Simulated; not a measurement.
CdMe(vinyl) (C₃H₆Cd). Total charge 0; triplet. Geometry PBE-D4/def2-SVP, that of the neutral singlet; atoms count from 1.

```xyz
10

Cd   -0.204    0.509   -0.103
C    -0.967    2.220    0.888
H    -0.226    2.616    1.612
H    -1.895    1.972    1.440
H    -1.201    3.021    0.158
C     0.557   -1.202   -1.073
C     0.979   -2.314   -0.433
H     0.624   -1.211   -2.179
H     0.960   -2.418    0.667
H     1.373   -3.194   -0.978
```

In the def2 sets Cd takes a core potential; there is no spin–orbit coupling. At PBE0-D4/def2-TZVP a singlet of charge 0 lies 3.97 eV below the triplet at the same geometry.

Q: Estimate the Mulliken populations from the PBE0/def2-TZVP orbitals of the program.

A: 
```
atom  charge (e)  spin (α − β)  d electrons
 Cd1        0.56          0.08         9.91
  C2       -0.71         -0.02            –
  H3        0.13          0.00            –
  H4        0.13          0.00            –
  H5        0.13          0.00            –
  C6       -0.33          1.04            –
  C7       -0.32          1.05            –
  H8        0.14         -0.05            –
  H9        0.14         -0.05            –
 H10        0.13         -0.05            –
```
Mulliken values and Mayer orders depend strongly on the basis.

Q: Where does the spin sit?

A: Summed by element: Cd 0.08, C 2.07, H -0.15, of 2 unpaired in all. Largest on single atoms: C7 1.05, C6 1.04, Cd1 0.08.

Q: And the Mayer bond orders between bonded heavy atoms (over 0.3)?

A: Cd1–C2 0.85 (2.12 Å); Cd1–C6 0.90 (2.11 Å); C6–C7 1.02 (1.35 Å).
